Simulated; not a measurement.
`CC(C)CCC(C)(C)C` + `[OH][GaH][OH]` → `CC(C)[O][GaH][OH]` + `CCC(C)(C)C`  (substitution at a C–C bond)

Program: an electronic-structure code. Geometries: PBE0-D4/def2-TZVP. ΔE: electronic, gas phase. CBS: MP2 limit from def2 TZ/QZ plus the TZ coupled-cluster correction, frozen cores. For Ga outer-core shells are correlated without core-valence functions, which leaves a few kJ/mol of doubt a bond. Scalar relativity is left out up to krypton. Each species was taken in one conformer, which may not be the lowest.

Is it downhill or uphill in electronic energy at CCSD(T)/CBS, and by how much? (Best estimate.)

The calculation gave: Uphill: ΔE = +0.39 eV.

What do these levels give: SCS-MP2/def2-TZVPP, CCSD/def2-TZVPP, HF/def2-QZVPP, MP2/def2-QZVPP, HF/CBS(def2), MP2/CBS(def2)? (An estimate is asked.)

The program gave: SCS-MP2/def2-TZVPP 0.39, CCSD/def2-TZVPP 0.37, HF/def2-QZVPP 0.24, MP2/def2-QZVPP 0.46, HF/CBS(def2) 0.24, MP2/CBS(def2) 0.47 eV.

Largest T1 diagnostic among the species: 0.015.

From PBE to PBE0 (25 % exact exchange), in def2-TZVPP and without D4, ΔE moves by +0.03 eV. In def2-TZVPP, CCSD(T) changes the Hartree–Fock value by +0.14 eV (the triples alone add +0.01 eV) and MP2 changes it by +0.21 eV.

Wall-clock times of runs on species here (6 to 29 atoms): PBE0-D4/def2-TZVPP single point (4 runs), 1.1 to 13 s each on 2 to 4 threads, plus one NVIDIA H100 GPU for 3 of the runs; PBE0-D4/def2-TZVP vibrational analysis, 31 s on 4 threads. They ran on AMD EPYC 7R13 or Arm Neoverse V1. The hosts and some GPUs were shared with other jobs. The program was a development build.
